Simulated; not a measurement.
`O[SiH](F)[SiH2][SiH3]` → `O[SiH]F`• + `[SiH2][SiH3]`• at 298.15 K and 1 bar (homolysis of the Si–Si bond).

Program: an electronic-structure code. Geometries: PBE0-D4/def2-TZVP. ΔE: electronic, gas phase. CCSD(T)/CBS adds triple-zeta CCSD(T) − MP2 to the extrapolated MP2 energy (def2 sets, frozen cores). No spin–orbit coupling; open shells (•) take unrestricted orbitals. One conformer a species, not always the lowest.

```csv
species,CCSD(T)/CBS energy (Eh),H − E (kJ/mol),S (J/(mol·K))
`O[SiH](F)[SiH2][SiH3]`,-1046.52114,206.2,403.8
`O[SiH]F`•,-465.30075,77.6,280.5
`[SiH2][SiH3]`•,-581.09367,118.8,292.2
```

H − E and S are ideal-gas, rigid-rotor, harmonic terms from PBE0-D4/def2-TZVP, for one conformer and one mirror image of each species, with the whole ground term of open shells counted as degenerate. 1 Eh = 2625.50 kJ/mol, R = 8.31446 J/(mol·K).

Problem. By hand: ΔE, ΔH, ΔS and ΔG.

Solution. ΔE = (-465.30075) + (-581.09367) − (-1046.52114) = 0.12672 Eh = 332.7 kJ/mol. Δ(H − E) = 77.6 + 118.8 − 206.2 = -9.8, so ΔH = 322.9 kJ/mol. ΔS = 280.5 + 292.2 − 403.8 = 168.9 J/(mol·K). ΔG = 322.9 − 298.15 × (168.9)/1000 = 272.5 kJ/mol.

Problem. By hand: the equilibrium constant, and the temperature at which ΔG would vanish if ΔH and ΔS stayed fixed.

Solution. log₁₀ K = −ΔG/(RT ln 10) = -47.7. ΔG = 0 at ΔH/ΔS = 1912 K.

The number of gas molecules changes by +1, which sets the sign of ΔS. A doubt of 5 kJ/mol in ΔE shifts log₁₀ K by 0.9 here. Other conformers and mirror images would add mixing entropy, several J/(mol·K) or more a flexible species. Modes under 60 cm⁻¹, often nearly free rotors, make the harmonic entropy too high. These are equilibria of isolated gas molecules and say nothing of rates. Largest T1 diagnostic: 0.015 (customary marks: 0.02 for closed shells, 0.045 for open ones).

Wall-clock times of runs on species here (5 to 12 atoms): PBE0-D4/def2-TZVP relaxation (3 runs), 22 to 57 s each; PBE0-D4/def2-TZVP vibrational analysis (3 runs), 32 s to 2.5 min each. They ran on 2 to 4 threads of Intel Xeon Platinum 8375C (where recorded). Some hosts were shared with other jobs. The program was a development build.
